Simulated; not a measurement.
## How the barrier moves along a series

Four-centre ligand exchange: in every member these bonds form or tighten: C–Si, H–N; these break or loosen: C–H, N–Si. Only the spectator groups change.

Gas-phase electronic energies, without zero-point energy, by CCSD(T) at an estimated basis limit (MP2 extrapolated from triple and quadruple zeta, plus CCSD(T) − MP2 in triple zeta); the program, def2-TZVPP and QZVPP, frozen cores, on PBE0-D4/def2-TZVP structures. Extrapolation: Hartree–Fock as exp(−7.88 √X), correlation as X^−2.97. All energies, in kcal/mol, count from the separated reactants, without counterpoise correction; the start and end structures are the complexes reached by relaxing down from the saddle, and deeper ones may exist. Brackets give SMILES, or, where every atom is bracketed, only which atoms are joined. Steps whose reference was doubtful or whose search ended elsewhere are left out.

| reactants | products | start structure | saddle | end structure | saddle by PBE0-D4/TZ |
| --- | --- | --- | --- | --- | --- |
| SiNH₄Cl ([NH2][SiH2][Cl]) + CH₄ | CH₅ClSi ([CH3][SiH2][Cl]) + NH₃ | -1.57 | 67.38 | 10.99 | 61.53 |
| SiNH₅O ([NH2][SiH2][OH]) + CH₄ | CH₆OSi ([CH3][SiH2][OH]) + NH₃ | -0.89 | ? | 12.50 | 58.00 |
| SiN₂H₆ ([NH2][SiH2][NH2]) + CH₄ | CH₇NSi ([CH3][SiH2][NH2]) + NH₃ | -0.65 | 65.64 | 11.75 | 59.49 |
| CH₇NSi ([CH3][SiH2][NH2]) + CH₄ | C₂H₈Si (C[SiH2]C) + NH₃ | -1.23 | 64.98 | 10.12 | 59.51 |

Q: What is the height of the saddle for SiNH₅O ([NH2][SiH2][OH]) + CH₄? (To be estimated.)

A: The calculation gives: 63.82 kcal/mol relative to the separated reactants, the lowest of the series; above its start structure the barrier is 63.82 − (-0.89) ≈ 64.71 kcal/mol.

Q: How do the PBE0-D4 saddles lie against the coupled-cluster estimate?

A: All lower, by 5.47 to 6.15 kcal/mol.

The T1 diagnostic stays at or below 0.011.

For scale, one of the runs: CCSD(T)/def2-TZVPP, 289 basis functions, launched by `dft run in.yaml --threads 8 --pin off --events-out ev --progress --plain --max-ram 19148MiB`. The run took 59 s on 8 CPU threads of a Oxide Virtual Turin-like (shared host), with 9 GiB of host memory at its peak.
